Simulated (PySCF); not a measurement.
AlI2 (SMILES [I][Al+][I]), charge +1, singlet, geometry from GFN2-xTB (such geometries of metal compounds can be far from the true shape) (all electrons, no relativity).

Here is a job for PySCF.
```python
from pyscf import gto, scf, dft

mol = gto.Mole()
mol.atom = '''
    Al    0.00000000    0.00000000    0.00000000
    I    -0.00000000   -0.00000000   -2.47377043
    I     0.00000000    0.00000000    2.47377043
'''
mol.basis = 'sto-3g'
mol.charge = 1
mol.verbose = 4
mol.build()

mf = dft.RKS(mol)
mf.xc = 'b3lyp'
mf.kernel()
```

**Question.** What does this run give for the total energy, Mulliken (on the basis functions themselves) charges in atom order, nuclear repulsion energy, HOMO energy, HOMO-LUMO gap, number of basis functions?

**Answer.** 
```yaml
total_energy: -379465.1078 eV
Mulliken (on the basis functions themselves) charges in atom order: Al1 0.83, I2 0.08, I3 0.08
nuclear_repulsion_energy: 595.2192 Eh
HOMO energy: -10.73 eV
HOMO-LUMO gap: 4.19 eV
number_of_basis_functions: 63
```
